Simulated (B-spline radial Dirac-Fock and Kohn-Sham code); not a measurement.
Binding energies of Ta⁵⁺

System: the Ta⁵⁺ ion, 1s2 2s2 2p6 3s2 3p6 3d10 4s2 4p6 4d10 4f14 5s2 5p6, inside a Watson sphere of charge -5 and radius 2.7 Å (a model of the Madelung potential; inside it an electron's potential energy is raised by 26.7 eV); nuclear rms radius 5.3507 fm (A = 181).

These are calculated numbers from a radial B-spline solver; the model is Dirac-Fock ΔSCF + Breit + QED. Correlation and solid-state effects are left out. Energies are counted from the vacuum level.

All terms are in eV, carry their sign (relaxation lowers the binding energy) and add up to the binding energy; ⟨r⟩ is the mean radius of the orbital in the initial state.

```
subshell  −ε (Koopmans)  relaxation    Gaunt  retardation      QED  binding energy  ⟨r⟩ (bohr)
      1s        67871.5      -85.26  -240.88        21.86  -114.65         67452.6       0.019
      2s        11821.5      -50.20   -26.12         1.84   -16.63         11730.4       0.078
   2p1/2        11273.7      -54.61   -45.06         4.84     0.09         11179.0       0.065
   2p3/2        10000.8      -51.65   -31.04         6.53    -1.57          9923.1       0.073
      3s         2792.4      -27.65    -4.64         0.28    -3.83          2756.6       0.204
   3p1/2         2550.0      -28.63    -8.27         0.79    -0.07          2513.8       0.194
   3p3/2         2271.6      -27.06    -5.41         1.21    -0.39          2239.9       0.208
   3d3/2         1867.9      -29.69    -3.51         0.31     0.30          1835.3       0.183
   3d5/2         1807.9      -29.12    -2.34         0.34     0.13          1776.9       0.187
      4s          625.6      -10.21    -0.94         0.06    -0.91           613.6       0.459
   4p1/2          524.5       -9.99    -1.70         0.17     0.00           513.0       0.466
   4p3/2          459.8       -8.91    -1.01         0.26    -0.08           450.1       0.497
   4d3/2          293.5       -8.47    -0.45         0.04     0.07           284.7       0.517
   4d5/2          281.4       -8.11    -0.22         0.05     0.04           273.1       0.529
   4f5/2          72.56       -6.72     0.13        -0.04     0.04           65.98       0.616
   4f7/2          70.40       -6.52     0.21        -0.03     0.04           64.10       0.625
      5s          116.9       -1.11    -0.14         0.01    -0.15           115.5       1.099
   5p1/2          83.51       -0.97    -0.22         0.02     0.01           82.34       1.195
   5p3/2          73.66       -0.78    -0.12         0.03     0.00           72.80       1.279
```

For the deepest level, K (1s), the Breit terms make up -0.325 % of the binding energy, QED -0.170 % and orbital relaxation -0.126 %.

Spin-orbit splittings: 2p 1255.9 eV, 3p 273.9 eV, 3d 58.43 eV, 4p 62.90 eV, 4d 11.54 eV, 4f 1.88 eV, 5p 9.54 eV.
